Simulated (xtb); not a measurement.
Intended: BiBr₂ (SMILES [Br][Bi+][Br]), charge +1, singlet, at a GFN2-xTB geometry (such geometries of metal compounds can be far from the true shape), atoms displaced at random by about 0.06 Å a coordinate, GFN2-xTB run with xtb.

Here is a job for xtb.
```
$ xtb mol.xyz --gfn 2 --chrg 1 --uhf 0 --opt --alpb ccl3 --json

# file mol.xyz
3

Bi     0.69448928     0.37354879     0.26178886
Br    -1.09181803     0.90634341    -1.50231371
Br    -0.49409270    -1.72011349     1.00004788
```

Output, abridged:

```
   ID    Z sym.   atoms
    1   83 Bi     1
    2   35 Br     2, 3

           -------------------------------------------------
          |                Calculation Setup                |
           -------------------------------------------------

########################################################################
[ERROR] Program stopped due to fatal error
-2- Could not setup defaults
-1- solv_model_loadInternalParam: solvent: 'ccl3' is not parametrized
########################################################################
```

Question: Why isn't this the intended calculation, and what should change?

Answer: The solvent name is misspelt. The program stops before any SCF cycle: `-1- solv_model_loadInternalParam: solvent: 'ccl3' is not parametrized`. Mend: a solvent from the ALPB list, or none as in the mended run.
```diff
-$ xtb mol.xyz --gfn 2 --chrg 1 --uhf 0 --opt --alpb ccl3 --json
+$ xtb mol.xyz --gfn 2 --chrg 1 --uhf 0 --opt --json
```
The mended run converges to -10.15483 Eh.
